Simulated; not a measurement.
Consider the redistribution: `[F][Al]([Cl])[Cl]` + `C=C([SiH3])[SeH]` → `[Cl][Al]([Cl])[SeH]` + `C=C(F)[SiH3]`.

Isolated molecules relaxed with PBE0-D4/def2-TZVP; ΔE leaves out vibrations. CCSD(T)/CBS is the MP2 limit (def2-TZVPP, def2-QZVPP) plus CCSD(T) − MP2 in def2-TZVPP, frozen cores. This one scheme is used for every species. DFT in def2-TZVPP. For Se outer-core shells are correlated without core-valence functions, which leaves a few kJ/mol of doubt a bond. Scalar relativity is left out up to krypton. One conformer a species, not always the lowest.

Task: Is it downhill or uphill in electronic energy at CCSD(T)/CBS, and by how much? (Estimate.)

Result: the program gave: Uphill: ΔE = +103.4 kJ/mol.

Task: What do these levels give: B2PLYP, PBE0, SCS-MP2/def2-TZVPP, MP2/def2-QZVPP, HF/CBS(def2), CCSD/CBS(def2)? (Estimate.)

Result: Computed: B2PLYP 99.2, PBE0 83.2, SCS-MP2/def2-TZVPP 111.6, MP2/def2-QZVPP 117.1, HF/CBS(def2) 90.5, CCSD/CBS(def2) 102.2 kJ/mol.

Largest T1 diagnostic among the species: 0.013.

In def2-TZVPP, CCSD(T) changes the Hartree–Fock value by +17.3 kJ/mol (the triples alone add +1.2 kJ/mol) and MP2 changes it by +29.6 kJ/mol. The D4 term adds +5.2 kJ/mol with B3LYP and +2.5 kJ/mol with PBE0; it sums over pairs of atoms, weighted by their polarisabilities, and B3LYP, whose exchange is more repulsive, gets the larger term.

B3LYP here is the variant with VWN-RPA as its local correlation; programs differ in this.

Wall-clock times of runs on species here (4 to 10 atoms): PBE0-D4/def2-TZVPP single point (4 runs), 0.65 to 6 s each; MP2/def2-QZVPP single point (3 runs), 15 to 36 s each; PBE0-D4/def2-TZVP relaxation (4 runs), 3.8 to 40 s each; PBE0-D4/def2-TZVP vibrational analysis (3 runs), 8 s to 2 min each. They ran on 2 to 4 threads of various Arm Neoverse and Intel Xeon processors (where recorded). Some hosts were shared, so the times are rough. The program was a development build.
